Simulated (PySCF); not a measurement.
Members of one series of related molecules.

All values: wB97X-D/def2-SVPD (PySCF) at PBE0-D3(BJ)/def2-SVP geometries, gas phase, one conformer each. Core orbitals are frozen in the response; Δα² is half the sum of the squared differences of the principal polarisabilities.

**Question.** Rank by vertical ionisation energy (ΔSCF), highest first.
A. `[BH3-][N+](C)(C)CC(F)F`
B. `[BH3-][N+](C)(C)CB(Cl)Cl`
C. `[BH3-][N+](C)(C)CC1CC1`
D. `[BH3-][N+](C)(C)C/C=N/C`

**Answer.** A (10.41 eV), B (10.12 eV), C (9.98 eV), D (9.60 eV).

**Question.** Rank by HOMO–LUMO gap, highest first.
A. `[BH3-][N+](C)(C)C/C=N/C`
B. `[BH3-][N+](C)(C)CC(F)F`
C. `[BH3-][N+](C)(C)CCN`
D. `[BH3-][N+](C)(C)CB(Cl)Cl`

**Answer.** B (11.81 eV), D (11.45 eV), C (11.29 eV), A (10.57 eV).

All values together:

| SMILES | formula | μ (D) | HOMO (eV) | LUMO (eV) | α (Å³) | Δα (Å³) | electrons | α per electron (Å³) | ΔSCF removal energy (eV) |
| --- | --- | --- | --- | --- | --- | --- | --- | --- | --- |
| [BH3-][N+](C)(C)CC1CC1 | C6H16BN | 5.35 | -9.51 | 2.04 | 14.27 | 2.72 | 64 | 0.223 | 9.98 |
| [BH3-][N+](C)(C)C/C=N/C | C5H15BN2 | 3.45 | -9.39 | 1.18 | 14.43 | 4.68 | 64 | 0.225 | 9.60 |
| [BH3-][N+](C)(C)CB(Cl)Cl | C3H11B2Cl2N | 6.73 | -9.95 | 1.50 | 15.07 | 3.38 | 80 | 0.188 | 10.12 |
| [BH3-][N+](C)(C)CC(F)F | C4H12BF2N | 4.31 | -9.90 | 1.91 | 11.41 | 1.02 | 66 | 0.173 | 10.41 |
| [BH3-][N+](C)(C)CCN | C4H15BN2 | 6.05 | -9.37 | 1.92 | 12.60 | 1.65 | 58 | 0.217 | 9.66 |

Conformers: `[BH3-:1][N+:2]([CH3:3])([CH3:4])[CH2:5][CH:6]1[CH2:7][CH2:8]1` with B1–N2–C5–C6 -179°, N2–C5–C6–C7 88°; `[BH3-:1][N+:2]([CH3:3])([CH3:4])[CH2:5]/[CH:6]=[N:7]/[CH3:8]` with B1–N2–C5–C6 -59°, N2–C5–C6–N7 -115°; `[BH3-:1][N+:2]([CH3:3])([CH3:4])[CH2:5][B:6]([Cl:7])[Cl:8]` with B1–N2–C5–B6 32°, N2–C5–B6–Cl7 90°; `[BH3-:1][N+:2]([CH3:3])([CH3:4])[CH2:5][CH:6]([F:7])[F:8]` with B1–N2–C5–C6 50°, N2–C5–C6–F7 67°; `[BH3-:1][N+:2]([CH3:3])([CH3:4])[CH2:5][CH2:6][NH2:7]` with B1–N2–C5–C6 163°, N2–C5–C6–N7 60°, C5–C6–N7–H -176° and 66°.

**Question.** By how much does the ΔSCF value exceed −ε(HOMO) over the species that have both?

**Answer.** By 0.17 to 0.51 eV, 0.33 eV on average, over 5 species.

Time and hardware: 5 timed runs behind this (TDDFT wB97X-D/def2-SVPD; inputs of 19 to 24 atoms) needed 15 to 25 min of wall time each (median 20 min), on one thread of Intel Xeon at 2.5 GHz. The hosts were shared with other jobs, which can slow a run.
